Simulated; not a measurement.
Pu, configuration [Rn] 5f8 (not the ground configuration). Method: scalar-relativistic Kohn-Sham, LDA (Slater exchange, Perdew-Wang correlation), spin-polarised, spherical densities, finite nucleus; open shells are filled with parallel spins first (spin-orbit coupling, left out, can overturn this in heavy ions); Fermi nuclear charge, rms radius 5.8948 fm; computed with a radial shooting solver on a logarithmic mesh with Libxc functionals. Some entries of the table are withheld. Estimate them.

orbital,occ.,eigenvalue (Ry),<r> (bohr),<1/r> (bohr^-1)
1s down,1,-8972.987,0.01323,127.3
1s up,1,-8972.987,0.01323,127.3
2s up,1,-1691.734,0.05553,30.04
2s down,1,-1691.732,0.05552,30.04
2p up,3,-1396.444,0.05201,24.82
2p down,3,-1396.442,0.05201,24.82
3s up,1,-429.9400,0.1433,11.06
3s down,1,-429.8978,0.1433,11.06
3p up,3,-348.3589,0.1479,9.594
3p down,3,-348.3152,0.1479,9.594
3d up,5,-279.5257,0.1347,8.881
3d down,5,-279.4905,0.1347,8.881
4s up,1,-110.6779,0.3096,4.835
4s down,1,-110.6463,0.3096,4.834
4p up,3,-84.02970,0.3343,4.232
4p down,3,-84.00052,0.3343,4.231
4d up,5,-57.91929,0.3464,3.823
4d down,5,-57.88735,0.3463,3.823
4f up,7,-30.52245,0.3406,3.483
4f down,7,-30.47753,0.3404,3.483
5s up,1,-24.68967,0.6399,2.198
5s down,1,-24.54492,0.6386,2.204
5p up,3,-16.34788,0.7221,1.889
5p down,3,-16.16324,0.7201,1.896
5d up,5,-7.78012,0.8465,(1)
5d down,5,-7.55557,0.8437,(2)
6s up,1,-3.68897,1.426,0.9253
6s down,1,-3.45239,1.437,0.9170
6p up,3,-1.77051,1.802,0.7167
6p down,3,-1.58425,1.839,0.7011
5f up,7,(3),1.530,0.9231
5f down,1,(4),15.68,0.1308

Answer. 
(1) 5d up <1/r> (bohr^-1): 1.567
(2) 5d down <1/r> (bohr^-1): 1.574
(3) 5f up eigenvalue (Ry): -0.22669
(4) 5f down eigenvalue (Ry): -0.03134

Cost: the run behind this took 2.7 s on one thread (processor not recorded).
